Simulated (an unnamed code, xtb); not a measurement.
**Two structures of C2H5KSi**

Structure I is a singlet given by its coordinates and structure II is a singlet given by its coordinates. Both are isolated molecules in the gas phase, relaxed with r2SCAN-D4/def2-SVP.

I (Å):

```json
{"atom": "C", "x (Å)": "-0.9235", "y (Å)": "0.2102", "z (Å)": "-0.2465"}
{"atom": "C", "x (Å)": "-0.1338", "y (Å)": "-0.8958", "z (Å)": "-0.3246"}
{"atom": "K", "x (Å)": "-2.1879", "y (Å)": "-1.9182", "z (Å)": "1.6464"}
{"atom": "Si", "x (Å)": "-0.5583", "y (Å)": "-2.6544", "z (Å)": "-0.9217"}
{"atom": "H", "x (Å)": "-1.9036", "y (Å)": "0.2483", "z (Å)": "-0.7504"}
{"atom": "H", "x (Å)": "-0.5886", "y (Å)": "1.1495", "z (Å)": "0.2142"}
{"atom": "H", "x (Å)": "0.8507", "y (Å)": "-0.8010", "z (Å)": "0.1711"}
{"atom": "H", "x (Å)": "0.7708", "y (Å)": "-3.1532", "z (Å)": "-1.4392"}
{"atom": "H", "x (Å)": "-1.3405", "y (Å)": "-2.3854", "z (Å)": "-2.1968"}
```

Close contacts (Å): C1–C2 1.36, C1–K3 3.12, C2–K3 3.02, C2–Si4 1.91, K3–Si4 3.13, C1–H5 1.10, C1–H6 1.10, C2–H7 1.11, Si4–H8 1.51, Si4–H9 1.52.

II (Å):

```xyz
9

C    -1.5438    0.2684   -2.2380
C     1.0844   -0.2057   -0.9978
K     2.6123    2.3081   -0.9216
Si   -0.1256    1.0766   -1.2233
H    -2.4869    0.2980   -1.6640
H    -1.3295   -0.7839   -2.4917
H    -1.7356    0.8243   -3.1722
H     1.9637   -0.1392   -0.3274
H     0.9472   -1.2479   -1.3331
```

Close contacts (Å): C1–Si4 1.92, C2–K3 2.94, C2–Si4 1.78, K3–Si4 3.02, C1–H5 1.10, C1–H6 1.10, C1–H7 1.10, C2–H8 1.11, C2–H9 1.10, K3–H8 2.60.

Estimate which is lower in electronic energy at CCSD(T)/def2-TZVP, and by roughly how much.

The CCSD(T)/def2-TZVP calculation puts structure II lower, by 3.4 kcal/mol.

Level by level:

```tsv
level	geometry	E(II) − E(I) (kcal/mol)	departure from the last row (kcal/mol)	job, with rough time for the two
r2SCAN-D4/def2-SVP	r2SCAN-D4/def2-SVP	−0.2	+3.2	optimisation, 1.8 min
HF/def2-TZVP	r2SCAN-D4/def2-SVP	+1.8	+5.2	part of the CCSD(T) run
MP2/def2-TZVP	r2SCAN-D4/def2-SVP	−5.4	−2.0	part of the CCSD(T) run
CCSD(T)/def2-TZVP	r2SCAN-D4/def2-SVP	−3.4		single point, 69 s
```

HF/def2-TZVP puts the two in the other order. r2SCAN-D4/def2-SVP finds them nearly level. The largest departure from CCSD(T)/def2-TZVP is that of HF/def2-TZVP, 5.2 kcal/mol. Levels run at GFN2-xTB geometries aren't shown.

With harmonic frequencies from r2SCAN-D4/def2-SVP (ideal gas, rigid rotor, one conformer each, 298.15 K, 1 atm): on the last row, ΔE + ΔZPE = −1.0 kcal/mol. A mode under 50 cm⁻¹ makes harmonic enthalpies and free energies unreliable, so none is given.

The correlated steps freeze 12 core orbitals; the last core shell of K is correlated, in a basis made for valence electrons. Programs: unnamed code; the last row on 2 threads of Arm Neoverse V1 on a shared host.
